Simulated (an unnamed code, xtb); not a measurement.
Final energies of C3H6F2, multiplicity 1 in kcal/mol relative to the start "CC(C)(F)F", each level at its own relaxed geometry (xtb for GFN2-xTB, else the unnamed code in def2-TZVP; the unnamed code runs restricted). A few starts can't show that the lowest structure is among them.

Each isomer stands in the conformation that its start led to.

The structure taken as zero, at PBE0-D3(BJ)/def2-TZVP:

```xyz
11

C      1.2566    -0.1692     0.2968
C     -1.2528     0.2814     0.2171
F      0.1857     0.7581    -1.5621
F     -0.2056    -1.3398    -1.1010
C     -0.0039    -0.1141    -0.5224
H      2.0881    -0.4649    -0.3433
H      1.4658     0.8108     0.7264
H      1.1474    -0.8964     1.1017
H     -1.4528    -0.4296     1.0191
H     -2.0942     0.2859    -0.4761
H     -1.1344     1.2776     0.6439
```
Charge 0, spin multiplicity 1.

```
start         ends at PBE0-D3(BJ) as  GFN2-xTB  PBE0-D3(BJ)
------------  ----------------------  --------  -----------
FCCCF                same bonds (C1)       9.2         17.3
C[C@@H](F)CF         same bonds (C1)       7.9         14.8
CC(C)(F)F           same bonds (C2v)       0.0          0.0
```
